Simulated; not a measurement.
Abridged output of a molecular run:

```
Functional definition: HF
2594 factors; integrals over basis functions are off by at most 1.2e-3 eV
mean field evaluation 1: about -49485.2768 eV, gradient 3.8e1 eV
mean field evaluation 2: about -49485.7154 eV, gradient 3.8e1 eV
mean field evaluation 4: about -49490.1060 eV, gradient 6.6e0 eV
mean field evaluation 8: about -49490.2676 eV, gradient 4.2e-1 eV
mean field evaluation 16: about -49490.2691 eV, gradient 1.6e-6 eV
mean field -49490.26908943 eV, -1818.7338433272 hartree, gradient 1.6e-6 eV, S^2 0.000000; 0 other end points of the search recorded, 0 dependent functions left out
23 core orbitals not correlated: weight in the atoms' cores, before any rotation towards them, 1.000 or more for the frozen orbitals, at most 0.000 for the correlated occupied ones
reference -49490.26908943 eV, -1818.7338433272 hartree; 29, 29 occupied and 391, 391 virtual orbitals, 2594 factors
second order -43.07968016 eV of doubles, -0.00000000 eV of singles
cycle   1  -43.84933600 eV  change   -7.7e-1 eV  update   1.8e-1
cycle   2  -44.85332042 eV  change    -1.0e0 eV  update   7.2e-2
cycle   3  -45.23176206 eV  change   -3.8e-1 eV  update   3.6e-2
cycle   4  -45.22317112 eV  change    8.6e-3 eV  update   1.0e-2
cycle   5  -45.21338567 eV  change    9.8e-3 eV  update   4.8e-3
cycle   6  -45.21402951 eV  change   -6.4e-4 eV  update   1.7e-3
cycle   7  -45.21384497 eV  change    1.8e-4 eV  update   8.1e-4
cycle   8  -45.21369029 eV  change    1.5e-4 eV  update   2.5e-4
cycle   9  -45.21386948 eV  change   -1.8e-4 eV  update   1.2e-4
cycle  10  -45.21387043 eV  change   -9.5e-7 eV  update   4.0e-5
perturbative correction -2.20651345 eV, -0.0810878736 hartree
Total energy: -49537.68947330 eV, -1820.4765102920 hartree
```

Its atoms:

Z-matrix (Å, degrees):
```
Hf
S 1 2.401
S 1 2.408 2 108.8
S 1 2.416 2 105.7 3 116.7
Cl 1 2.350 2 113.2 3 -122.4
C 1 3.133 2 89.6 3 30.6
C 1 3.125 2 141.3 3 120.1
C 1 3.060 2 36.7 3 -176.6
H 6 1.089 1 118.6 2 144.2
H 6 1.089 1 130.6 2 -45.3
H 6 1.093 1 63.8 2 46.6
H 7 1.089 1 132.4 2 -83.9
H 7 1.094 1 63.6 2 -174.1
H 7 1.089 1 117.1 2 87.6
H 8 1.089 1 127.5 2 -84.4
H 8 1.097 1 61.9 2 -175.5
H 8 1.089 1 122.0 2 89.6
```

**Question.** Which basis set was used?
A. cc-pV(D+d)Z
B. def2-SVP
C. def2-TZVPP
D. def2-QZVPP

**Answer.** C. It gives 443 functions.

**Question.** Write the keys of the input that set method, charge and spin (a neutral closed shell needs none for the last two).

**Answer.** 
```yaml
correlation: {method: ccsd_t}
```

Wall times of runs on this molecule (17 atoms): CCSD(T)/def2-SVP single point, 3.6 s; CCSD(T)/def2-TZVPP single point, 24 s. They ran on one NVIDIA H100 GPU, with 4 threads of AMD EPYC 7R13. The hosts and some GPUs were shared, and the program was a development build.
